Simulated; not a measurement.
Fm LXXXVII, 14 electrons, occupied as [Ne] 3s2 3p2. Method: scalar-relativistic Kohn-Sham, PBE, spin-polarised, spherical densities, point nucleus; open shells are filled with parallel spins first (spin-orbit coupling, left out, can overturn this in heavy ions); computed with a radial shooting solver on a logarithmic mesh with Libxc functionals.

Local quantities along the radius. ELF = 1/(1 + alpha^2) is the electron localisation function; alpha = (tau - tau_W)/tau_unif compares the Pauli kinetic energy density with that of the uniform gas (summed over spins); -r V(r) is the screened charge that the Kohn-Sham potential of spin up presents (atomic units); r v_xc is r times the local exchange-correlation potential of spin up (hartree bohr); s = |grad rho|/(2 (3 pi^2)^(1/3) rho^(4/3)) is the reduced gradient. tau is taken from the large components.

r (bohr)    ELF    alpha  -r V(r)    r v_xc       s
0.001054  1.000  0.01663    99.60   -0.1911  0.9414
0.001308  1.000  0.01927    99.48   -0.2112  0.8582
0.001611  0.999  0.02270    99.35   -0.2342  0.7955
0.001999  0.999  0.02765    99.18   -0.2617  0.7466
0.002481  0.999  0.03481    98.97   -0.2927  0.7129
0.003055  0.998  0.04513    98.72   -0.3254  0.6942
0.003791  0.996  0.06193    98.42   -0.3612  0.6885
0.004705  0.992  0.08986    98.07   -0.3973  0.6970
0.005793  0.982   0.1366    97.66   -0.4304  0.7181
0.00719   0.951   0.2258    97.17   -0.4607  0.7509
0.008923  0.864   0.3965    96.61   -0.4849  0.7851
0.01099   0.674   0.6956    95.99   -0.5019  0.7945
0.01363   0.430    1.151    95.26   -0.5152  0.7304
0.01679   0.317    1.467    94.47   -0.5333  0.5677
0.02083   0.375    1.290    93.60   -0.5924  0.3781
0.02586   0.581   0.8496    92.69   -0.6961  0.3009
0.03184   0.763   0.5566    91.77   -0.7918  0.3440
0.03951   0.840   0.4366    90.80   -0.8499  0.4663
0.04904   0.806   0.4901    89.86   -0.8420  0.6483
0.06038   0.569   0.8701    89.03   -0.7767  0.8470
0.07494   0.228    1.843    88.28   -0.6980  0.8557
0.093     0.272    1.636    87.77   -0.7595  0.5517
0.1145    0.673   0.6976    87.44   -0.8962  0.5712
0.1421    0.862   0.4006    87.07   -0.8504  0.9760
0.175     0.820   0.4692    86.72   -0.6593   1.770
0.2172    0.512   0.9765    86.56   -0.5495   3.639
0.2695    0.081    3.359    86.44   -0.4361   8.911
0.3318    0.003    18.50    86.22   -0.2147   26.49
0.4118    0.000    204.9    86.07  -0.06812   111.0

On this mesh the ELF has minima near r = 0.017, 0.083 bohr, which separate the shells, and maxima near 0.040 (0.84), 0.14 (0.86).

Time and hardware: the calculation behind this took 0.17 s of wall time on one thread of Arm Neoverse N1. The host was shared, so the time is rough.
